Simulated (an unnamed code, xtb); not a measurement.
One start, two levels: C2H9NSi (intended: SMILES C[C@H](N)[SiH3]), positions of C2 and Si4 exchanged.

```xyz
13

C      1.0281    -0.9900     0.3260
C     -0.3396     0.7618    -1.3724
N     -1.1533    -0.1582     1.0798
Si     0.0746     0.2042     0.3745
H      0.5492    -1.8519    -0.1865
H      1.3038    -1.2972     1.3572
H      1.9605    -0.7174    -0.2134
H      0.5751     1.0478     0.9001
H     -1.7518     0.6965     1.1565
H     -0.9036    -0.4191     2.0617
H     -1.0026    -0.3352    -2.0933
H     -1.2377     1.9245    -1.3154
H      0.8973     1.1341    -2.0748
```
Charge 0, spin multiplicity 1.

With GFN2-xTB (xtb 6.7.1) the first stationary point (minimum) lies 304.6 kcal/mol below the start; the atoms keep the neighbours that the exchange gave them, which makes an isomer (relative to the intended structure: lost C1–C2, C2–N3, C2–H8, Si4–H11 …; formed C1–Si4, C2–H11, C2–H12, C2–H13 …), SMILES C[SiH](C)N; point group Cs.

### Question
What does B3LYP (VWN5)-D3(BJ)/def2-TZVP, restricted in the unnamed code give from the same start?

### Answer
The same connectivity: the first stationary point (minimum) lies 229.7 kcal/mol below the start; it is again the isomer set up by the exchange (relative to the intended structure: lost C1–C2, C2–N3, C2–H8, Si4–H11 …; formed C1–Si4, C2–H11, C2–H12, C2–H13 …), SMILES C[SiH](C)N; point group Cs.
Distances (Å): C1–Si4 1.871, C1–H5 1.092, C1–H6 1.093, C1–H7 1.093, C2–Si4 1.871, C2–H11 1.092, C2–H12 1.093, C2–H13 1.093, N3–Si4 1.732, N3–H9 1.009, N3–H10 1.009, Si4–H8 1.494; angles (°): Si4–C1–H5 110.9, Si4–C1–H6 111.3, Si4–C1–H7 110.8, H5–C1–H6 108.0, H5–C1–H7 108.3, H6–C1–H7 107.4, Si4–C2–H11 110.9, Si4–C2–H12 111.3, Si4–C2–H13 110.8, H11–C2–H12 108.0, H11–C2–H13 108.3, H12–C2–H13 107.4, Si4–N3–H9 119.7, Si4–N3–H10 119.7 (the first ones only). B3LYP (VWN5)-D3(BJ): The intended structure (SMILES C[C@H](N)[SiH3]) lies 43.5 kcal/mol higher at this level. Bonds are judged by distance (1.2 times the sum of covalent radii, 1.32 for bridging hydrogen, 1.5 where pieces are held stiffly; atoms across a flat four-ring of two O, N, S or halogen bridges, and doubly bridged s-block atoms, are not joined).
